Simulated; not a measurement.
Reactions of BH5P2S, SMILES `PBSP`.

Gas-phase electronic energies from the program, PBE0-D4/def2-TZVP geometries. CCSD(T)/CBS is the MP2 limit (def2-TZVPP, def2-QZVPP) plus CCSD(T) − MP2 in def2-TZVPP, frozen cores. DFT in def2-TZVPP. B3LYP here is the variant with VWN-RPA as its local correlation; programs differ in this. One conformer a species, not always the lowest.

| reaction | B3LYP-D4 (kJ/mol) | HF/CBS(def2) (kJ/mol) | CCSD(T)/CBS(def2) (kJ/mol) |
| --- | --- | --- | --- |
| `PBSP` + `CCN[SiH3]` → `CCN([SiH3])P` + `PBS` | 14 | 15 | 13 |
| `PBSP` + `O[SiH2]O` → `O[SiH2]OP` + `PBS` | 15 | -4 | 19 |
| `PBSP` + dimethylamine → `CN(C)P` + `PBS` | 18 | 15 | 18 |
| `PBSP` + silanol → `[SiH3]OP` + `PBS` | 13 | -7 | 17 |
| `PBSP` + `C1N[SiH2]1` → `PN1C[SiH2]1` + `PBS` | 4 | -9 | 8 |

Largest T1 diagnostic: 0.016, for `PBSP`.

Wall times of runs on species here: PBE0-D4/def2-TZVP vibrational analysis (11 runs), 22 s to 5 min each. They ran on 2 to 4 threads of various AMD EPYC, Arm Neoverse and Intel Xeon processors (where recorded). Some shared hosts; development build.
